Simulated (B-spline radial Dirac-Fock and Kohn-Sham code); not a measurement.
**Subshell cross sections of Nb⁴⁺, photon energy 205 eV**

System: the Nb⁴⁺ ion in the configuration [Kr] 4d1.

Calculated with an atomic code on a B-spline grid, using Dirac-Hartree-Slater photoionisation with all multipoles and Dirac-Fock thresholds. The asymmetry parameter β is from the dipole term alone. Kinetic energies are from the vacuum level. Open shells are spread statistically over j, without multiplet splitting.

| subshell | electrons | binding (eV) | kinetic (eV) | σ (kb) | β |
| --- | --- | --- | --- | --- | --- |
| N1 (4s) | 2 | 116.7 | 88.33 | 139 | 1.99 |
| N2 (4p1/2) | 2 | 87.98 | 117.0 | 102 | 0.98 |
| N3 (4p3/2) | 4 | 85.68 | 119.3 | 230 | 0.99 |
| N4 (4d3/2) | 0.4 | 49.51 | 155.5 | 30.4 | 0.74 |
| N5 (4d5/2) | 0.6 | 49.28 | 155.7 | 46.1 | 0.78 |

Branching ratios of the spin-orbit partners (statistical value in brackets): 4p 2.26 (2.00), 4d 1.52 (1.50).
